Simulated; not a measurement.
The mendelevium ion Md5+, 96 electrons, occupied as [Rn] 5f10. Calculated with a radial shooting solver on a logarithmic mesh with Libxc functionals: Dirac Kohn-Sham, exchange-only PBE, spin-unpolarised, spherical densities, finite nucleus; open shells fill j = l - 1/2 first; Fermi nuclear charge, rms radius 5.89 fm (estimated from 0.836 A^(1/3) + 0.57 fm).

Unscreened Slater integrals over Kohn-Sham orbitals (cm^-1). Large and small components are both included.

\begin{tabular}{lr}
integral & value \\ \hline
F0(5f7/2,5f7/2) & 201780 \\
F2(5f7/2,5f7/2) & 101550 \\
F4(5f7/2,5f7/2) & 66851 \\
F6(5f7/2,5f7/2) & 49298 \\
F0(5f7/2,5f5/2) & 204120 \\
F2(5f7/2,5f5/2) & 102710 \\
F4(5f7/2,5f5/2) & 67638 \\
G2(5f7/2,5f5/2) & 102520 \\
G4(5f7/2,5f5/2) & 67535 \\
G6(5f7/2,5f5/2) & 49817 \\
F0(5f7/2,6p3/2) & 150830 \\
F2(5f7/2,6p3/2) & 63600 \\
G2(5f7/2,6p3/2) & 35935 \\
G4(5f7/2,6p3/2) & 27595 \\
F0(5f7/2,6p1/2) & 168830 \\
G4(5f7/2,6p1/2) & 40077 \\
F0(5f5/2,5f5/2) & 206550 \\
F2(5f5/2,5f5/2) & 104000 \\
F4(5f5/2,5f5/2) & 68526 \\
F0(5f5/2,6p3/2) & 151650 \\
F2(5f5/2,6p3/2) & 62828 \\
G2(5f5/2,6p3/2) & 34183 \\
G4(5f5/2,6p3/2) & 26457 \\
F0(5f5/2,6p1/2) & 170020 \\
G2(5f5/2,6p1/2) & 52415 \\
F0(6p3/2,6p3/2) & 130730 \\
F2(6p3/2,6p3/2) & 72053 \\
F0(6p3/2,6p1/2) & 139800 \\
G2(6p3/2,6p1/2) & 70176 \\
F0(6p1/2,6p1/2) & 152280 \\
\end{tabular}

Run time: the calculation behind this took 0.25 s on one thread (processor not recorded).
